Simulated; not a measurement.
Reactions of Cl2FH2NZr, SMILES `[NH2][Zr]([F])([Cl])[Cl]`.

Program: an electronic-structure code. Geometries: PBE0-D4/def2-TZVP. ΔE: electronic, gas phase. CCSD(T)/CBS adds triple-zeta CCSD(T) − MP2 to the extrapolated MP2 energy (def2 sets, frozen cores). This one scheme is used for every species. def2 core potentials past Kr. For Br, Mg, Zr outer-core shells are correlated without core-valence functions, which leaves a few kJ/mol of doubt a bond. Scalar relativity is left out up to krypton. Each species was taken in one conformer, which may not be the lowest.

Task: Order these by ΔE at CCSD(T)/CBS, lowest first. (An estimate is asked.)
A. `[NH2][Zr]([F])([Cl])[Cl]` + H₂S → `[F][Zr]([SH])([Cl])[Cl]` + NH₃
B. `[NH2][Zr]([F])([Cl])[Cl]` + dimethylamine → `C[N](C)[Zr]([NH2])([F])[Cl]` + HCl
C. `[NH2][Zr]([F])([Cl])[Cl]` + HCl → `[NH2][Zr]([Cl])([Cl])[Cl]` + H–F
D. `[NH2][Zr]([F])([Cl])[Cl]` + H–F → `[F][Zr]([F])([Cl])[Cl]` + NH₃
E. `[NH2][Zr]([F])([Cl])[Cl]` + HBr → `[F][Zr]([Cl])([Cl])[Br]` + NH₃
F. `[NH2][Zr]([F])([Cl])[Cl]` + H₂O → `[NH2][Zr]([OH])([Cl])[Cl]` + H–F
G. `[NH2][Zr]([F])([Cl])[Cl]` + `C[N](C)[Mg][NH2]` → `C[N](C)[Zr]([NH2])([F])[Cl]` + `[NH2][Mg][Cl]`
H. `[NH2][Zr]([F])([Cl])[Cl]` + NH₃ → `[NH2][Zr]([NH2])([Cl])[Cl]` + H–F

Result: D (-1.03 eV), E (-0.93 eV), G (-0.75 eV), A (-0.22 eV), C (+0.11 eV), F (+0.39 eV), B (+0.87 eV), H (+1.09 eV).

Largest T1 diagnostic: 0.017, for `[F][Zr]([SH])([Cl])[Cl]`.

Wall-clock times of runs on species here: PBE0-D4/def2-TZVP vibrational analysis (16 runs), 0.8 s to 6.9 min each. They ran on 2 to 4 threads of various AMD EPYC, Arm Neoverse and Intel Xeon processors (where recorded), plus one NVIDIA H100 GPU for one of the runs. Some shared hosts and GPUs; development build.
